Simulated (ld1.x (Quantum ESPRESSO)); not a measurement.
**neodymium: ultrasoft pseudisation with PBE, scalar-relativistic reference atom.**

Input for ld1.x (Quantum ESPRESSO) 7.5:

```
&input
   title='Nd', zed=60., rel=1, dft='PBE', iswitch=3,
   config='[Xe] 4f4 5d0 6s1 6p0',
   nld=4, rlderiv=3.75, eminld=-11.0, emaxld=5.0, deld=0.04
 /
 &inputp
   pseudotype=3, tm=.true., lloc=-1, rcloc=0.80,
   nlcc=.true., new_core_ps=.true., rcore=0.85,
   which_augfun='PSQ', rmatch_augfun=1.10,
   file_pseudopw='Nd.UPF', file_wfcaegen='ae.wfc', file_wfcncgen='nc.wfc', file_beta='beta', file_chi='chi', file_wfcusgen='us.wfc'
 /
8
5S  1  0   2.00   0.00  1.95  2.30  0.0
6S  2  0   1.00   0.00  1.95  2.30  0.0
5P  2  1   6.00   0.00  2.55  3.45  0.0
6P  3  1   0.00   0.00  2.55  3.45  0.0
4D  3  2  10.00   0.00  0.95  1.00  0.0
5D  4  2   0.00   0.00  0.95  1.00  0.0
4F  4  3   4.00   0.00  1.05  1.25  0.0
4F  4  3   0.00   0.85  1.05  1.25  0.0
 &test
   configts(1)='4d10 4f4 5s2 5p6 5d0 6s1 6p0'
 /
```

Command:

```bash
ld1.x < Nd.in > Nd.out
```

The program printed (shortened: banner, matrices, multipoles, cross overlaps and the repeated all-electron block are left out):

```
[... start of the log left out ...]
     s(5P/5P) =  1.000000  <r> =   1.7241  <r2> =    3.3751  r(max) =   1.5003
     s(4D/4D) =  1.000000  <r> =   0.7071  <r2> =    0.5804  r(max) =   0.6176
     s(4F/4F) =  1.000000  <r> =   1.1066  <r2> =    1.7057  r(max) =   0.6657
     s(5D/5D) =  1.000000  <r> =   2.8716  <r2> =    9.8251  r(max) =   2.1558
     s(6S/6S) =  1.000000  <r> =   4.0200  <r2> =   18.1439  r(max) =   3.5543
     s(6P/6P) =  1.000000  <r> =   5.0968  <r2> =   29.1621  r(max) =   4.5071

     ------------------------ End of All-electron run ------------------------

     --------------------- Generating US pseudopotential ---------------------

      Generating local potential from pseudized AE potential:
      Matching radius rcloc =   0.8000

      Local pseudo, rcloc= 0.803 Estimated cut-off energy=    38.05 Ry

      Computing core charge for nlcc:

       r > 0.85 : true rho core
      Core charge pseudized with two Bessel functions
      Integrated core pseudo-charge :  13.20
      Wfc-us  5S rcutus= 2.295  Estimated cut-off energy=    10.40 Ry
      Wfc-us  6S rcutus= 2.295  Estimated cut-off energy=    20.85 Ry
      Wfc-us  5P rcutus= 3.423  Estimated cut-off energy=     7.59 Ry
      Wfc-us  6P rcutus= 3.423  Estimated cut-off energy=    14.30 Ry
      Wfc-us  4D rcutus= 1.006  Estimated cut-off energy=   118.42 Ry
      Wfc-us  5D rcutus= 1.006  Estimated cut-off energy=   198.66 Ry
      Wfc-us  4F rcutus= 1.259  Estimated cut-off energy=    98.80 Ry
      Wfc-us  4F rcutus= 1.259  Estimated cut-off energy=   113.41 Ry

 %%%%%%%%%%%%%%%%%%%%%%%%%%%%%%%%%%%%%%%%%%%%%%%%%%%%%%%%%%%%%%%%%%%%%%%%%%%%%%
     Error in routine find_q (1):
     problem finding q
 %%%%%%%%%%%%%%%%%%%%%%%%%%%%%%%%%%%%%%%%%%%%%%%%%%%%%%%%%%%%%%%%%%%%%%%%%%%%%%

     stopping ...
```

The run stopped because no Bessel wave vectors were found that match the logarithmic derivative at the chosen radius.

The run took about 0.2 s on one core of a shared server CPU.
